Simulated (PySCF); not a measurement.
# C₆ coefficients of unlike pairs at UHF

Calculated with PySCF 2.14 from the dipole response of each species, C₆(A,B) = (3/π) ∫ α_A(iu) α_B(iu) du, in atomic units, from isotropic polarisabilities. For ions this is the dispersion term alone; charge-induced terms of lower order in 1/R come first.

| species | configuration | basis | relativity | α (bohr³) | C₆ (like pair) |
| --- | --- | --- | --- | --- | --- |
| Rn³⁺ | [Xe] 4f14 5d10 6s2 6p3 (4S) | aug-cc-pwCVTZ-PP with ECP60MDF (8s7p6d4f1g) | core potential | 11.14 | 81.08 |
| Ir⁺ | [Xe] 4f14 5d7 6s1 (5F) | def2-QZVPPD with the def2 core potential (60 electrons) (7s5p4d4f2g) | core potential | 30.19 | 241.4 |
| Se | [Ar] 3d10 4s2 4p4 (3P) | def2-QZVPPD (12s8p5d4f1g) | none | 25.21 | 209.6 |
| Cd²⁺ | [Kr] 4d10 (1S) | aug-cc-pVDZ-PP with ECP28MDF (5s5p4d2f) | core potential | 4.464 | 21.73 |

Q: Estimate C₆ for Ir⁺ with Rn³⁺.

A: The integral gives 132.7. The combination rule 2 C_A C_B / (C_A α_B/α_A + C_B α_A/α_B) gives 126.8 and the geometric mean 139.9.

No spin-orbit coupling is included, so Rn³⁺, close to jj coupling, stand for model states.

The other pairs:

```tsv
pair	C₆
Se, Rn³⁺	123.7
Cd²⁺, Rn³⁺	40.82
Cd²⁺, Se	57.83
Cd²⁺, Ir⁺	62.90
Se, Ir⁺	223.7
```
